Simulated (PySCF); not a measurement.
## Predicted spectroscopic data

Theoretical values (PySCF): J: B3LYP/pcJ-1, geometry from GFN2-xTB, NMR shieldings at PBE0/pcSseg-1/GIAO. A single conformation, no solvent, non-relativistic Hamiltonian, equivalent nuclei averaged.

Chemical shifts δ = σref − σ; ¹H (31.72 ppm), ¹³C (186.93 ppm) vs TMS, all at this level. Multiplet labels drop J under 1 Hz and among equivalent protons, and merge close values. Unscaled 3J(H,H) run several per cent high. Where no couplings were computed, multiplicities follow the n + 1 count of equivalent neighbours, and m marks all less simple cases (inequivalent or close neighbours, rings, F or P nearby). Shifts are as computed. Against solution values, carbons near 30 ppm lie about +3 ppm off and those near 130 ppm about +5 ppm; carbons on Cl a further +6 ppm. Of 1211 compounds with measured shifts, 218 miss one by over three times the rms of a fit or turn the order of signals round; such compounds aren't used in these exercises. Carbons bonded to Cl come out too deshielded.

**1.** 1,4-pentadiyne (SMILES C#CCC#C). ¹H NMR (400 MHz, computed): δ 3.27 (t, J = 3.8 Hz, 2H), 1.50 (t, J = 3.8 Hz, 2H). ¹³C{¹H} NMR (computed): δ 82.4, 76.3, 11.3.

**2.** SMILES C(Cl)C1=CCOC1, C5H7ClO. ¹H NMR (400 MHz, computed): δ 6.00 (t, 1H), 5.10 (m, 2H), 5.08 (s, 2H), 4.30 (s, 2H). ¹³C{¹H} NMR (computed): δ 145.1 (C), 134.9 (CH), 82.5 (CH2), 81.6 (CH2), 45.1 (CH2).

**3.** SMILES C=C[C@H]1OCC12COC2, C7H10O2. ¹H NMR (400 MHz, computed): δ 6.30 (m, 1H), 5.63 (m, 1H), 5.60 (m, 1H), 4.99 (m, 1H), 4.97 (m, 1H), 4.83 (m, 1H), 4.81 (m, 1H), 4.81 (m, 1H), 4.76 (m, 1H), 4.51 (m, 1H). ¹³C{¹H} NMR (computed): δ 149.8, 123.7, 93.1, 82.9, 80.9, 78.7, 48.4.

Wall times: PBE0/pcSseg-1 NMR shielding (3 runs, 9 to 19 atoms), 6.9 to 40 s each; B3LYP/pcJ-1 indirect spin-spin coupling (9 atoms), 22 s. They ran on one thread (processor not recorded). The times give a sense of scale, and aren't a controlled comparison.
